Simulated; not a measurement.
Reactions of C2H9AsSi (`CC([SiH3])[AsH2]`).

Computed with an electronic-structure code on PBE0-D4/def2-TZVP structures; ΔE is electronic, products minus reactants. CCSD(T)/CBS adds triple-zeta CCSD(T) − MP2 to the extrapolated MP2 energy (def2 sets, frozen cores). This one scheme is used for every species, atoms too. For atomizations the MP2-based limit and the directly extrapolated one differ by several kJ/mol either way, and by 10 to 25 for some Ge, Se and Sn compounds, so smaller differences from it don't rank the levels. Functionals use def2-TZVPP. No spin–orbit coupling; open shells (•) take unrestricted orbitals. Spin–orbit coupling would lower the free atoms: a little for C, Si. Elements past krypton have def2 core potentials. Bonds to As, Ga, Te are less sure, by a few kJ/mol each and by 10 to 20 or more in all where they break to atoms, as the def2 sets lack core-valence functions. Scalar relativity is left out up to krypton. One conformer a species, not always the lowest.

```tsv
reaction	B2PLYP (eV)	CCSD(T)/CBS(def2) (eV)
`CC([SiH3])[AsH2]` → `CC[AsH][SiH3]`	-0.37	-0.33
`CC([SiH3])[AsH2]` → As• + 2 C• + 9 H• + Si•	43.73	44.30
`CC([SiH3])[AsH2]` + `NB(O)F` → `CNB(O)F` + `[SiH3]C[AsH2]`	0.23	0.29
`CC([SiH3])[AsH2]` + `N=C[SiH3]` → `[SiH3][AsH2]` + `CC([SiH3])C=N`	-0.59	-0.55
`CC([SiH3])[AsH2]` + NH₃ → `NC([SiH3])[AsH2]` + CH₄	0.34	0.40
`CC([SiH3])[AsH2]` + H₂Te → `CC([SiH3])[TeH]` + arsine	0.02	-0.02
`CC([SiH3])[AsH2]` → `C[SiH2]C[AsH2]`	-0.53	-0.50
`CC([SiH3])[AsH2]` + silanol → `[SiH3]O[AsH2]` + `CC[SiH3]`	-0.09	0.05
`CC([SiH3])[AsH2]` + `F[SiH2][GaH2]` → `[GaH2][AsH2]` + `CC([SiH3])[SiH2]F`	-1.00	-0.98
`CC([SiH3])[AsH2]` + acetic acid → `CC(=O)O[AsH2]` + `CC[SiH3]`	-0.11	0.02
```

Largest T1 diagnostic: 0.015, for `CC(=O)O[AsH2]`.

Wall-clock times of runs on species here (3 to 14 atoms): PBE0-D4/def2-TZVPP single point (23 runs), 0.25 to 5.5 s each; PBE0-D4/def2-TZVP relaxation (23 runs), 0.85 s to 1.7 min each; PBE0-D4/def2-TZVP vibrational analysis (18 runs), 1.5 s to 4.2 min each; CCSD(T)/def2-TZVPP single point (23 runs), 0.55 s to 17 min each. They ran on 2 to 4 threads of various AMD EPYC, Arm Neoverse and Intel Xeon processors (where recorded). Some hosts were shared with other jobs. The program was a development build.
